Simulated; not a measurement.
`[O]=[Mo](=[O])([OH])[F]` + CH₃OH → `C[O][Mo](=[O])(=[O])[F]` + H₂O at 500 K and 1 bar (ligand exchange at a Mo–O bond).

Program: an electronic-structure code. Geometries: PBE0-D4/def2-TZVP. ΔE: electronic, gas phase. CCSD(T)/CBS is the MP2 limit (def2-TZVPP, def2-QZVPP) plus CCSD(T) − MP2 in def2-TZVPP, frozen cores. This one scheme is used for every species. Elements past krypton have def2 core potentials. For Mo outer-core shells are correlated without core-valence functions, which leaves a few kJ/mol of doubt a bond. One conformer a species, not always the lowest.

```csv
species,CCSD(T)/CBS energy (Eh),H − E (kJ/mol),S (J/(mol·K))
`[O]=[Mo](=[O])([OH])[F]`,-394.21125,96.6,378.6
CH₃OH,-115.61712,157.0,265.4
`C[O][Mo](=[O])(=[O])[F]`,-433.45599,181.1,439.1
H₂O,-76.37941,73.2,206.3
```

H − E and S are ideal-gas, rigid-rotor, harmonic terms from PBE0-D4/def2-TZVP, for one conformer and one mirror image of each species. 1 Eh = 2625.50 kJ/mol, R = 8.31446 J/(mol·K).

Task: By hand: ΔE, ΔH, ΔS and ΔG.

Result: ΔE = (-433.45599) + (-76.37941) − (-394.21125) − (-115.61712) = -0.00703 Eh = -18.5 kJ/mol. Δ(H − E) = 181.1 + 73.2 − 96.6 − 157.0 = 0.7, so ΔH = -17.8 kJ/mol. ΔS = 439.1 + 206.3 − 378.6 − 265.4 = 1.4 J/(mol·K). ΔG = -17.8 − 500 × (1.4)/1000 = -18.5 kJ/mol.

Task: By hand: the equilibrium constant, and the temperature at which ΔG would vanish if ΔH and ΔS stayed fixed.

Result: log₁₀ K = −ΔG/(RT ln 10) = 1.9. ΔH and −TΔS have one sign here, so there is no such temperature.

The number of gas molecules stays the same, so ΔS is small and ΔH decides. A doubt of 5 kJ/mol in ΔE shifts log₁₀ K by 0.5 here. Other conformers and mirror images would add mixing entropy, several J/(mol·K) or more a flexible species. Modes under 60 cm⁻¹, often nearly free rotors, make the harmonic entropy too high. These are equilibria of isolated gas molecules and say nothing of rates. Largest T1 diagnostic: 0.025 (customary marks: 0.02 for closed shells, 0.045 for open ones).

ΔS is within the doubt of such terms, so its sign, and with it that verdict, could turn.

Wall-clock times of runs on species here (3 to 9 atoms): PBE0-D4/def2-TZVPP single point (4 runs), 0.2 to 3.7 s each on 2 to 4 threads; PBE0-D4/def2-TZVP relaxation (4 runs), 0.8 to 48 s each on 2 to 4 threads; MP2/def2-QZVPP single point (2 runs), 16 to 24 s each on 4 threads; CCSD(T)/def2-QZVPP single point (2 runs), 1.4 to 87 s each on 2 threads; PBE0-D4/def2-TZVP vibrational analysis (4 runs), 0.8 s to 2.7 min each on 2 to 4 threads; CCSD(T)/def2-TZVPP single point (4 runs), 0.3 s to 8.4 min each on 2 to 4 threads. They ran on Arm Neoverse N1 or Arm Neoverse V1 (where recorded). Some hosts were shared with other jobs. The program was a development build.
